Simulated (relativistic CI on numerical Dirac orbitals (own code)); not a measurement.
# Lr42+: sensitivity of the levels to the model

Base calculation: Dirac-Coulomb-Breit CI, separate exchange-only KLI orbitals for each configuration, QED by a radiative potential, unscaled Slater integrals.

Configurations in the expansion (outside the closed core [Kr]): 4d10.4f14.5s, 4d10.4f14.5p, 4d10.4f14.5d, 4d10.4f13.5s2, 4d10.4f14.5f, 4d10.4f14.5g, 4d10.4f13.5s.5p, 4d10.4f13.5s.5d, 4d10.4f14.6s, 4d9.4f14.5s2, 4d10.4f14.6p, 4d10.4f13.5s.5f, 4d10.4f14.6d, 4d9.4f14.5s.5p, 4d10.4f13.5s.6s, 4d10.4f14.6f, 4d10.4f13.5s.5g. Double excitations out of closed p, d and f shells are left out; levels of such configurations are missing from the list, as are those of other unlisted configurations, and high levels can miss mixing partners.

The lowest level and the first level of each name with at least 55 % of one term (blank where a level has no safe partner in the second run):

| Level | Base (eV) | Shift (eV) |
| --- | --- | --- |
| 4d10.4f14.5s 2S_1/2 | 0.000 | 0.000 |
| 4d10.4f14.5p 2P°_1/2 | 92.483 | -0.016 |
| 4d10.4f14.5p 2P°_3/2 | 250.663 | -0.013 |
| 4d10.4f13.5s2 2F°_7/2 | 291.927 | +0.954 |
| 4d10.4f13.5s2 2F°_5/2 | 314.953 | +1.106 |
| 4d10.4f14.5d 2D_3/2 | 392.336 | -0.085 |
| 4d10.4f13.5s.5p 4G_5/2 | 397.035 | +1.008 |
| 4d10.4f14.5d 2D_5/2 | 421.080 | -0.091 |
| 4d10.4f13.5s.5p 4G_11/2 | 532.945 | +1.236 |
| 4d10.4f13.5s.5p 2D_3/2 | 534.797 | +1.251 |
| 4d10.4f13.5s.5p 4F_9/2 | 536.489 | +1.234 |
| 4d10.4f13.5s.5p 4D_1/2 | 554.498 | +1.404 |
| 4d10.4f13.5s.5p 4D_3/2 | 556.605 | +1.402 |
| 4d10.4f13.5s.5p 2F_5/2 | 573.435 | +1.342 |
| 4d10.4f14.5f 2F°_5/2 | 593.454 | -0.201 |
| 4d10.4f14.5f 2F°_7/2 | 601.136 | -0.199 |
| 4d10.4f13.5s.5d 4P°_5/2 | 678.123 | +1.105 |
| 4d10.4f14.6s 2S_1/2 | 696.884 | -0.128 |
| 4d10.4f13.5s.5d 4H°_7/2 | 703.472 | +1.278 |
| 4d10.4f13.5s.5d 4H°_13/2 | 708.398 | +1.197 |
| 4d10.4f13.5s.5d 4G°_5/2 | 708.658 | +1.261 |
| 4d10.4f13.5s.5d 4G°_11/2 | 712.168 | +1.193 |

At this charge energies of transitions that change n are usually good to better than 1 %, and those within a shell (Δn = 0) to a few per cent.

(1) One thing was changed in a second run, which moved the levels as shown. Which?
A. QED terms removed
B. configuration mixing switched off
C. one mean potential for all configurations
D. Breit term removed

Results:

(1) C. One mean potential for all configurations. One potential for all configurations removes the relaxation of the orbitals, which moves whole configurations and changes the integrals a little.

LS names give the leading component of a level, which can be under half, so a name can repeat, a term be missing and a line seem to break the LS rules.

Cost: of two timed runs behind this, the shorter took 0.94 s of wall time and the longer 1.9 s, on one thread of Arm Neoverse N1. The hosts were shared, so the times are rough.
